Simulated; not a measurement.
Consider the formal exchange of groups at the Si–S bond: `CSS[SiH2][SiH3]` + `CC(F)S` → `CC(F)[SiH2][SiH3]` + `CSSS`.

Computed with an electronic-structure code on PBE0-D4/def2-TZVP structures; ΔE is electronic, products minus reactants. CCSD(T)/CBS adds triple-zeta CCSD(T) − MP2 to the extrapolated MP2 energy (def2 sets, frozen cores). DFT in def2-TZVPP. One conformer a species, not always the lowest.

`CSS[SiH2][SiH3]`:

Z-matrix (Å, degrees):
```
C
S 1 1.800
H 1 1.090 2 111.0
H 1 1.093 2 105.9 3 118.4
H 1 1.089 2 110.8 3 -123.1
S 2 2.058 1 102.0 3 62.0
Si 6 2.151 2 97.2 1 -89.5
Si 7 2.338 6 110.9 2 -66.3
H 7 1.491 6 105.8 2 173.8
H 7 1.489 6 109.1 2 57.3
H 8 1.489 7 109.9 6 177.8
H 8 1.485 7 110.9 6 57.3
H 8 1.487 7 108.9 6 -63.1
```

`CC(F)S`:

```xyz
9

C     0.902   -0.244    0.005
C    -0.380    0.445   -0.382
F    -0.889   -0.172   -1.511
S    -1.612    0.507    0.928
H     1.362    0.260    0.855
H     0.706   -1.284    0.275
H     1.596   -0.230   -0.838
H    -0.207    1.493   -0.643
H    -1.479   -0.774    1.312
```

`CC(F)[SiH2][SiH3]`:

```xyz
14

C    -1.623   -0.514    1.563
C    -0.778    0.326    0.636
F     0.023    1.185    1.404
Si    0.371   -0.673   -0.514
Si    1.841    0.758   -1.638
H    -2.291   -1.156    0.982
H    -0.999   -1.151    2.193
H    -2.234    0.122    2.208
H    -1.423    0.971    0.026
H    -0.484   -1.410   -1.487
H     1.120   -1.671    0.300
H     1.069    1.821   -2.337
H     2.786    1.395   -0.685
H     2.621   -0.003   -2.652
```

`CSSS`:

```xyz
8

C     0.119   -1.404    0.375
S    -1.153   -0.135    0.512
S    -0.832    1.004   -1.138
S     0.734    2.271   -0.730
H     0.020   -1.951   -0.561
H    -0.034   -2.084    1.215
H     1.109   -0.955    0.454
H     0.037    3.254   -0.128
```

```
             level  ΔE (kJ/mol)  difference from CCSD(T)/CBS
            PBE-D4         51.4                        -13.1
           PBE0-D4         59.9                         -4.6
           ωB97X-V         63.2                         -1.3
           ωB97M-V         62.0                         -2.5
            B2PLYP         58.1                         -6.4
               PBE         48.4                        -16.1
            r2SCAN         55.9                         -8.6
              PBE0         57.2                         -7.3
     HF/def2-TZVPP         66.7                          2.2
    MP2/def2-TZVPP         72.4                          7.9
SCS-MP2/def2-TZVPP         69.1                          4.6
   CCSD/def2-TZVPP         67.2                          2.7
CCSD(T)/def2-TZVPP         67.2                          2.7
     HF/def2-QZVPP         65.8                          1.3
SCS-MP2/def2-QZVPP         67.6                          3.1
    CCSD/CBS(def2)         64.5                          0.0
       CCSD(T)/CBS         64.5                            0
```

Largest T1 diagnostic among the species: 0.014.

From PBE to PBE0 (25 % exact exchange), in def2-TZVPP and without D4, ΔE moves by +8.8 kJ/mol. The D4 term adds +5.0 kJ/mol with B3LYP and +2.7 kJ/mol with PBE0; it sums over pairs of atoms, weighted by their polarisabilities, and B3LYP, whose exchange is more repulsive, gets the larger term.

B3LYP here is the variant with VWN-RPA as its local correlation; programs differ in this.

CCSD(T)/CBS has its own doubt, a few kJ/mol and more with outer-core shells, so smaller differences from it don't rank the levels.

Wall times of runs on species here (8 to 14 atoms): PBE-D4/def2-TZVPP single point (4 runs), 2.8 to 7 s each on 2 to 4 threads; wB97X-V/def2-TZVPP single point (4 runs), 9 to 15 s each on 2 to 4 threads; B97M-V/def2-TZVPP single point (2 runs), 12 to 17 s each on 2 threads; MP2/def2-QZVPP single point (4 runs), 23 to 46 s each on 2 to 4 threads; PBE0-D4/def2-TZVP relaxation (4 runs), 34 to 48 s each on 2 to 4 threads; CCSD(T)/def2-TZVPP single point (4 runs), 91 s to 16 min each on 2 to 4 threads. They ran on various Arm Neoverse and Intel Xeon processors. The hosts were shared, so the times are rough. The program was a development build.
